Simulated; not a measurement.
AlClH₆OSi₂, SMILES `O[SiH]([SiH3])[AlH][Cl]`. Total charge 0; spin multiplicity 1.

Z-matrix (Å, degrees):
```
Si
Si 1 2.342
Al 1 2.451 2 112.5
O 1 1.662 2 109.3 3 120.9
H 1 1.497 2 106.8 3 -119.6
H 2 1.490 1 108.0 3 62.8
H 2 1.487 1 112.1 3 -177.3
H 2 1.488 1 110.7 3 -55.6
Cl 3 2.117 1 110.6 2 125.8
H 3 1.581 1 132.3 2 -53.6
H 4 0.960 1 116.1 2 -137.5
```

Question: What are the harmonic wavenumbers in cm⁻¹ at PBE0-D4/def2-TZVP (finite differences of forces, unscaled)? (Best estimate.)

Answer: The calculation gave: 24, 54, 91, 104, 145, 211, 231, 347, 386, 427, 495, 508, 523, 617, 688, 785, 835, 872, 917, 932, 941, 1941, 2150, 2206, 2218, 2225, 3893.

Question: Is this a minimum?

Answer: Yes, all 27 modes are real.

Question: Give the ideal-gas thermochemistry at 298.15 K and 1 bar (rigid rotor, harmonic oscillator; point group C1, symmetry number 1).

Answer: Zero-point energy 148.1 kJ/mol; H(298) − E = 176.8 kJ/mol; entropy 424.2 J/(mol·K), of which translation 170.5, rotation 123.1, vibration 130.6; G(298) − E = 50.4 kJ/mol. Modes under 100 cm⁻¹ are hindered rotations or soft bends, so the harmonic entropy is rough.

Question: And at 400, 500, 600, 800 and 1000 K?

Answer: 
```csv
T (K),H − E (kJ/mol),S (J/mol/K),G − E (kJ/mol)
400,192.7,469.8,4.8
500,210.0,508.4,-44.2
600,228.6,542.2,-96.8
800,268.6,599.7,-211.1
1000,311.4,647.4,-336.0
```

Question: Rotational constants (cm⁻¹)?

Answer: 0.1143, 0.02782, 0.02468.

Wall-clock times of runs on this molecule (11 atoms): PBE0-D4/def2-TZVP relaxation, 2.9 min; PBE0-D4/def2-TZVP vibrational analysis, 5.3 min. They ran on 4 threads of Arm Neoverse N1. The hosts were shared with other jobs. The program was a development build.
